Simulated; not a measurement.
Th64+, 26 electrons, occupied as [Ar] 3d8 (the NIST ground configuration). Method: non-relativistic Kohn-Sham, LDA (Slater exchange, Perdew-Wang correlation), spin-unpolarised, spherical densities, point nucleus; relativity is left out, which matters for an element this heavy; computed with a radial shooting solver on a logarithmic mesh with Libxc functionals.

Normalised radial functions P(r) = r R(r), r in bohr:

```
   r/bohr * 2s, o 3p (the largest magnitude, 3.95, reaches the edge; | marks zero, & curves that meet)
 0.001071                             o   *
 0.001487                             o    *
 0.002064                             o      *
 0.002865                             o        *
 0.003977                             |o         *
 0.005521                             |o           *
 0.007665                             | o           *
  0.01064                             |   o         *
  0.01477                             |     o   *
  0.02034                             |  *    o
  0.02824                     *       |          o
   0.0392         *                   |          o
  0.05441  *                          |       o
  0.07554    *                      o |
   0.1049             *  o            |
   0.1456          o            *     |
   0.2021              o             *|
   0.2805                       o     *
   0.3894                            o*
   0.5406                             &
```

2s: eigenvalue -20658 eV, 1 radial node at r = 0.0225 bohr, <r> = 0.0701 bohr, 90 % of the charge inside 0.107 bohr. 3p: eigenvalue -7667.0 eV, 1 radial node at r = 0.0720 bohr, <r> = 0.160 bohr, 90 % of the charge inside 0.237 bohr.

The calculation behind this took 0.06 s (wall time) on one thread (processor not recorded).
